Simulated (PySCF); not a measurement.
Someone meant to run HF/def2-SVPD, IEF-PCM(water) (PySCF) on SZn, singlet, geometry from GFN2-xTB (such geometries of metal compounds can be far from the true shape).

The PySCF input:
```python
from pyscf import gto, scf, solvent

mol = gto.Mole()
mol.atom = '''
    Zn   -0.00000000   -0.00000000   -0.71518295
    S     0.00000000    0.00000000    1.34096803
'''
mol.basis = 'def2-svpd'
mol.verbose = 4
mol.build()

mf = scf.RHF(mol)
mf.PCM()
mf.kernel()
```

Output, abridged:

```
PySCF version 2.14.0

[INPUT] verbose = 4
[INPUT] num. atoms = 2
[INPUT] num. electrons = 46
[INPUT] charge = 0
[INPUT] spin (= nelec alpha-beta = 2S) = 0
[INPUT] symmetry False subgroup None
[INPUT] Mole.unit = angstrom
[INPUT] Symbol           X                Y                Z      unit          X                Y                Z       unit  Magmom
[INPUT]  1 Zn     0.000000000000   0.000000000000  -0.715182950000 AA    0.000000000000   0.000000000000  -1.351499904459 Bohr   0.0
[INPUT]  2 S      0.000000000000   0.000000000000   1.340968030000 AA    0.000000000000   0.000000000000   2.534062318498 Bohr   0.0

nuclear repulsion = 123.534246128949
number of shells = 23
number of NR pGTOs = 121
number of NR cGTOs = 61
basis = def2-svpd
ecp = {}

******** <class 'pyscf.scf.hf.RHF'> ********
method = RHF
initial guess = minao
damping factor = 0
level_shift factor = 0
DIIS = <class 'pyscf.scf.diis.CDIIS'>
diis_start_cycle = 1
diis_space = 8
diis_damp = 0
SCF conv_tol = 1e-09
SCF conv_tol_grad = None
SCF max_cycles = 50
direct_scf = True
direct_scf_tol = 1e-13
Set gradient conv threshold to 3.16228e-05
Initial guess from minao.
init E= -2174.61851682761
  HOMO = -0.310889788804887  LUMO = -0.123704418140525  gap/eV = 5.09357
cycle= 1 E= -2174.87110063601  delta_E= -0.253  |g|= 0.376  |ddm|= 1.91
  HOMO = -0.247908637938038  LUMO = -0.0784044457743018  gap/eV = 4.61244
cycle= 2 E= -2174.89768966951  delta_E= -0.0266  |g|= 0.315  |ddm|= 0.973
  HOMO = -0.322142794128611  LUMO = -0.0642694822511363  gap/eV = 7.01709
cycle= 3 E= -2174.92878219302  delta_E= -0.0311  |g|= 0.0282  |ddm|= 0.406
  HOMO = -0.32302325391107  LUMO = -0.0591178778256536  gap/eV = 7.18123
cycle= 4 E= -2174.92909405008  delta_E= -0.000312  |g|= 0.0119  |ddm|= 0.0404
  HOMO = -0.320904329417055  LUMO = -0.0582307642654509  gap/eV = 7.14771
cycle= 5 E= -2174.92921192255  delta_E= -0.000118  |g|= 0.00572  |ddm|= 0.0233
  HOMO = -0.320571855275346  LUMO = -0.0587495276357144  gap/eV = 7.12455
cycle= 6 E= -2174.92925651695  delta_E= -4.46e-05  |g|= 0.00324  |ddm|= 0.0171
  HOMO = -0.319456044313097  LUMO = -0.0590115360317593  gap/eV = 7.08706
cycle= 7 E= -2174.92927580831  delta_E= -1.93e-05  |g|= 0.00111  |ddm|= 0.0152
  HOMO = -0.31913173247235  LUMO = -0.0593126593816571  gap/eV = 7.07004
cycle= 8 E= -2174.92927859984  delta_E= -2.79e-06  |g|= 0.000261  |ddm|= 0.00676
  HOMO = -0.319099031153413  LUMO = -0.0593457480314559  gap/eV = 7.06825
cycle= 9 E= -2174.92927873003  delta_E= -1.3e-07  |g|= 3.71e-05  |ddm|= 0.00183
  HOMO = -0.319097679675797  LUMO = -0.0593424632885053  gap/eV = 7.06830
cycle= 10 E= -2174.92927873084  delta_E= -8.1e-10  |g|= 6.59e-06  |ddm|= 0.000113
  HOMO = -0.319097950793348  LUMO = -0.0593433928194136  gap/eV = 7.06828
Extra cycle  E= -2174.92927873088  delta_E= -4.59e-11  |g|= 3.13e-06  |ddm|= 1.67e-05
converged SCF energy = -2174.92927873088
```

**Question.** Why isn't this the intended calculation, and what should change?

**Answer.** mf.PCM() returns a new object, which wasn't kept. The run ends without an error, but with the wrong result: -2174.92928 Eh against -2175.02765 Eh for the correct input (61.73 kcal/mol). Mend: mf = mf.PCM().
```diff
 mf = scf.RHF(mol)
-mf.PCM()
+mf = mf.PCM()
+mf.with_solvent.method = 'IEF-PCM'
+mf.with_solvent.eps = 78.3553
 mf.kernel()
```
